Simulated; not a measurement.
Program: an electronic-structure code.

Input:

```yaml
crystal:
  periodic: [false, false, false]
  atoms:
    - { symbol: "N", position_ang: [-0.471119, 1.658998, -0.475981] }
    - { symbol: Si, position_ang: [-0.07902, 0.024725, -0.844305] }
    - { symbol: Si, position_ang: [0.679206, -1.032328, 1.098103] }
    - { symbol: Cl, position_ang: [-1.7011, -1.149189, -1.503003] }
    - { symbol: H, position_ang: [-1.047261, 1.869603, 0.334424] }
    - { symbol: H, position_ang: [-0.663593, 2.315477, -1.228418] }
    - { symbol: H, position_ang: [0.88724, 0.049506, -1.976116] }
    - { symbol: H, position_ang: [0.915835, -2.484632, 0.844048] }
    - { symbol: H, position_ang: [-0.377643, -0.893249, 2.148384] }
    - { symbol: H, position_ang: [1.940555, -0.410112, 1.605764] }
basis:
  gaussian: { orbitals: def2-SVP }
hamiltonian:
  xc: r2scan
  dispersion: d4
neb:
  order_check: false
  images: 8
  f_tol: 0.05
  max_iterations: 8
  initial_path: idpp
  climbing: false
  final_atoms:
    - { symbol: "N", position_ang: [-0.10894084, 1.66946008, -0.64355484] }
    - { symbol: Si, position_ang: [-0.28525126, -0.03515626, -0.79420866] }
    - { symbol: Si, position_ang: [0.6377316, -1.07162511, 1.08787321] }
    - { symbol: Cl, position_ang: [-2.27902025, -0.71799111, -0.86355311] }
    - { symbol: H, position_ang: [-0.37627152, 2.13286896, 0.22069637] }
    - { symbol: H, position_ang: [-0.30130111, 2.26964307, -1.44167434] }
    - { symbol: H, position_ang: [0.32184885, -0.42497053, -2.09623918] }
    - { symbol: H, position_ang: [2.10692959, -0.81203147, 1.19178731] }
    - { symbol: H, position_ang: [0.4006605, -2.5451074, 1.03683178] }
    - { symbol: H, position_ang: [-0.03328557, -0.51629123, 2.30494145] }
  optimiser: bfgs
```

Command:

```bash
$ dft run input.yaml --threads 2 --pin off --max-ram 3072MiB --backend cpu --events-out ev --progress --plain --runs-dir out
```

**Question.** What happens when this is run?

**Answer.** The input was rejected before any iteration.

```
Error: YAML parse error: error: line 37 column 14: unknown variant `bfgs`, expected one of quadratic_models, fire, lbfgs
  --> <input>:37:14
   |
35 |     - { symbol: H, position_ang: [0.4006605, -2.5451074, 1.03683178] }
36 |     - { symbol: H, position_ang: [-0.03328557, -0.51629123, 2.30494145] }
37 |   optimiser: bfgs
   |              ^ unknown variant `bfgs`, expected one of quadratic_models, fire, lbfgs
```

The r2SCAN-D4/def2-SVP path search behind this (10 atoms in its input) lasted 0.04 s of wall time on 2 threads of AMD EPYC 7B13 (Zen 3). The host was shared, so the time is rough. The program was a development build.
